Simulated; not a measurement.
Species: neutral molybdenum. Configuration: [Kr] 4d4.5 5s1 4f0.5 (fractional occupations, a model configuration). All-electron calculation, Dirac Kohn-Sham, LDA (Slater exchange, Perdew-Wang correlation), spin-unpolarised, spherical densities, finite nucleus; open shells fill j = l - 1/2 first; Fermi nuclear charge, rms radius 4.4091 fm. Program: a radial shooting solver on a logarithmic mesh with Libxc functionals.

X-ray form factor f0, the Fourier transform of the density (f0(0) = 42):

| sin(theta)/lambda (1/angstrom) | f0 (electrons) |
|---|---|
| 0.05 | 40.641 |
| 0.1 | 38.473 |
| 0.15 | 35.804 |
| 0.2 | 33.135 |
| 0.25 | 30.652 |
| 0.3 | 28.409 |
| 0.4 | 24.671 |
| 0.5 | 21.818 |
| 0.6 | 19.582 |
| 0.8 | 15.997 |
| 1 | 12.947 |
| 1.25 | 9.903 |
| 1.5 | 7.848 |
| 2 | 5.820 |

The calculation behind this needed 0.15 s of wall time on one thread (processor not recorded).
